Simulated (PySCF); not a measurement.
Method: PBE-D3(BJ)/def2-TZVP // r2SCAN-D4/def2-SVP run with PySCF. All species are isolated molecules in the gas phase. One relaxed conformer stands for a flexible species; it need not be the lowest. 

Reference species: [Hf(F)4] (neutral, multiplicity 1).

```json
{
 "charge on the central atom (Mulliken)": "1.53 e",
 "HOMO": "-10.10 eV",
 "HOMO–LUMO gap": "8.45 eV"
}
```

After one change: the charge on the central atom (Mulliken) drops by 0.06 e; the HOMO rises by 2.59 eV; the HOMO–LUMO gap falls by 2.18 eV.

**Question.** Name the change that produced these shifts. The new species is one of these.
(A) [Hf(F)3(OCH3)]
(B) [Hf(F)2(OCH3)2]
(C) [Hf(F)(OCH3)3]

**Answer.** A, [Hf(F)3(OCH3)]
